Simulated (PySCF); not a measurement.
Compound: C4H4F3S (doublet state).
Numbering: `[CH3:1][S:2]/[C:3]=[CH:4]\[C:5]([F:6])([F:7])[F:8]` (hydrogens: H9, H10, H11 on C1; H12 on C4)

Cartesian coordinates in Å at the GFN2-xTB level; atoms count from 1:
```xyz
12
C4H4F3S angstrom
C     -2.5640   -0.3589    0.0166
S     -0.9815   -0.7397   -0.8249
C     -0.1088    0.6028   -0.3704
C      1.1139    0.9132   -0.0175
C      2.1576   -0.1069    0.3686
F      1.8354   -0.7692    1.4978
F      2.3394   -1.0480   -0.5727
F      3.3527    0.4568    0.5877
H     -2.9462    0.5828   -0.3633
H     -2.3959   -0.3010    1.0870
H     -3.2462   -1.1695   -0.2172
H      1.4449    1.9370    0.0766
```

The hyperfine couplings belong to this conformer and change with its torsions.

Method used: UKS B3LYP, pcH-1 on C F H S, non-relativistic, mean-field spin-orbit, GIAO in PySCF 2.14.0. Isolated species at its GFN2-xTB geometry (one conformer only). A GFN2-xTB geometry isn't a minimum of the functional, and hyperfine couplings can be far from their values at a DFT geometry. The frame is twisted about the C3–C4 bond at this geometry (dihedral S2–C3–C4–C5 = -14°); couplings at other torsion angles weren't computed. No stability test was run, so a lower SCF solution isn't excluded.

Computed for the main isotopes (class means, splittings of 0.05 mT or more): g = 2.0033; H12 1H +74.6 MHz (2.66 mT); F6/F7/F8 19F +7.8 MHz (0.28 mT); H9/H10/H11 1H +4.7 MHz (0.17 mT); 32 first-order lines, 3.99 mT wide.

Question: What changes when 1H at H9/H10/H11 is replaced by 2H at all these sites?

Answer: Only the nuclear moment changes in this model. The ratio of g factors is 0.85744/5.58569 = 0.1535, so a goes from +4.7 to +0.7 MHz (0.026 mT). The spin goes from 1/2 to 1, so the 1:3:3:1 quartet becomes a 1:3:6:7:6:3:1 septet. The spectrum then has 56 first-order lines over 3.64 mT, counting the new splitting although it is under 0.05 mT.

Question: Give position and intensity of the satellites from 13C at C3.

Answer: a = +294.2 MHz, or 10.49 mT in magnitude, and I = 1/2, so to first order each main line has two satellites, at ±5.25 mT. The isotope's abundance is about 1.07 %, shared among 2 lines, so each has 0.54 % of the main line's intensity. At 340 mT second-order shifts move them to lower field by up to 0.08 mT.

Question: Give position and intensity of the satellites from 13C at C5.

Answer: a = +85.4 MHz, or 3.05 mT in magnitude, and I = 1/2, so to first order each main line has two satellites, at ±1.52 mT. The isotope's abundance is about 1.07 %, shared among 2 lines, so each has 0.54 % of the main line's intensity.

Question: Give position and intensity of the satellites from 13C at C1.

Answer: a = +30.0 MHz, or 1.07 mT in magnitude, and I = 1/2, so to first order each main line has two satellites, at ±0.54 mT. The isotope's abundance is about 1.07 %, shared among 2 lines, so each has 0.54 % of the main line's intensity.

Nuclei that the bonding pattern makes equivalent are averaged, as if the motion that swaps them (rotation, inversion, ring flip) were fast. The three 19F nuclei of mean +7.8 MHz run from -9.8 to 21.6 MHz in the frozen geometry. The three 1H nuclei of mean +4.7 MHz run from -0.1 to 9.3 MHz in the frozen geometry.

The run took 80 s (grids of density and orbitals included) on one thread, Intel Xeon Platinum 8259CL at 2.50 GHz (x86_64), no GPU, shared host, and the process peaked at 0.94 GiB of memory.
